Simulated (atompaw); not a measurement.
## u(r) = r·R(r): atom against pseudo-atom (curium (Cm))

Columns: radius, all-electron u(r) and pseudo u(r) of the 6p shell (level -25.95 eV) of curium in the configuration [Xe] 4f14 5d10 5f7 6s2 6p6 6d1 7s2 7p0; PBE, scalar-relativistic, PAW (atompaw) scheme, atompaw 4.2.0.5.

```
r (bohr)  all-electron  pseudo
   0.115       -0.2191  0.0137
   0.231        0.3120  0.0545
   0.346        0.0785  0.1188
   0.462       -0.3560  0.2034
   0.577       -0.4813  0.3014
   0.692       -0.3204  0.4070
   0.808       -0.0237  0.5145
   0.923        0.2824  0.6155
   1.038        0.5386  0.7050
   1.154        0.7259  0.7788
   1.269        0.8427  0.8322
   1.385        0.9017  0.8640
   1.500        0.9149  0.8733
   1.615        0.8956  0.8619
   1.731        0.8538  0.8319
   1.846        0.7985  0.7871
   1.962        0.7353  0.7312
   2.077        0.6696  0.6693
   2.192        0.6042  0.6051
   2.308        0.5406  0.5412
   2.423        0.4813  0.4815
   2.538        0.4264  0.4264
   2.654        0.3758  0.3758
   2.769        0.3305  0.3305
   2.885        0.2895  0.2895
   3.000        0.2532  0.2532
```

(1) How many radial nodes do the two functions have?

(2) At about which radius was the pseudo-wave matched?

(3) Is the pseudo-wave norm-conserving?

Results:

(1) The all-electron 6p function has n − l − 1 = 4 (the table is too coarse to show those close to the nucleus); the pseudo-wave has 0, since the states of the same l below it are removed with the core.

(2) 2.55 bohr. The columns agree to 0.0005 from 2.42 bohr on; several derivatives are matched, so the curves merge somewhat inside the radius.

(3) No, it belongs to a PAW set: the norm inside the radius is not constrained, and the difference is carried by the augmentation charge.

Time and hardware: the atompaw run behind this took 10 s of wall time on one thread (processor not recorded).
